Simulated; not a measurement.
The numbers below are computed, except where a source is named.
Correlation energies from several functionals, in hartree. Species: Mn+ [Ar] 3d5 4s1; Lr3+ [Rn] 5f14; Cd+ [Kr] 4d10 5s1; Ge4+ [Ar] 3d10; Te4+ [Kr] 4d10 5s2. Code: a radial shooting solver on a logarithmic mesh with Libxc functionals. Model: non-relativistic Kohn-Sham, LDA (Slater exchange, Perdew-Wang correlation), spin-polarised, spherical densities, point nucleus. Every spin shell is full or empty, so the densities are truly spherical. Functionals are evaluated on that one density, not self-consistently.

[
 {"functional": "PW92", "Mn+": "-1.9971", "Lr3+": "-10.979", "Cd+": "-4.5067", "Ge4+": "-2.6712", "Te4+": "-4.7781"},
 {"functional": "Wigner", "Mn+": "-1.1267", "Lr3+": "-5.4643", "Cd+": "-2.5032", "Ge4+": "-1.5131", "Te4+": "-2.5933"},
 {"functional": "Chachiyo", "Mn+": "-1.9584", "Lr3+": "-10.871", "Cd+": "-4.4466", "Ge4+": "-2.6335", "Te4+": "-4.7184"},
 {"functional": "PBE", "Mn+": "-1.0131", "Lr3+": "-6.6186", "Cd+": "-2.5083", "Ge4+": "-1.4077", "Te4+": "-2.6442"},
 {"functional": "PBEsol", "Mn+": "-1.1692", "Lr3+": "-7.3613", "Cd+": "-2.8391", "Ge4+": "-1.6076", "Te4+": "-2.9921"},
 {"functional": "AM05", "Mn+": "-1.8322", "Lr3+": "-10.407", "Cd+": "-4.1967", "Ge4+": "-2.4673", "Te4+": "-4.4554"},
 {"functional": "OP (B88)", "Mn+": "-0.99927", "Lr3+": "-5.5639", "Cd+": "-2.3254", "Ge4+": "-1.3753", "Te4+": "-2.4462"},
 {"functional": "SCAN", "Mn+": "-1.0191", "Lr3+": "-6.6791", "Cd+": "-2.5063", "Ge4+": "-1.4010", "Te4+": "-2.6407"},
 {"functional": "r2SCAN", "Mn+": "-1.0272", "Lr3+": "-6.6802", "Cd+": "-2.5202", "Ge4+": "-1.4096", "Te4+": "-2.6562"},
 {"functional": "Tao-Mo", "Mn+": "-0.95424", "Lr3+": "-6.5026", "Cd+": "-2.4222", "Ge4+": "-1.3453", "Te4+": "-2.5587"}
]

Run times: 5 timed runs behind this took 0.11 to 0.23 s of wall time each (median 0.14 s), on one thread (processor not recorded).
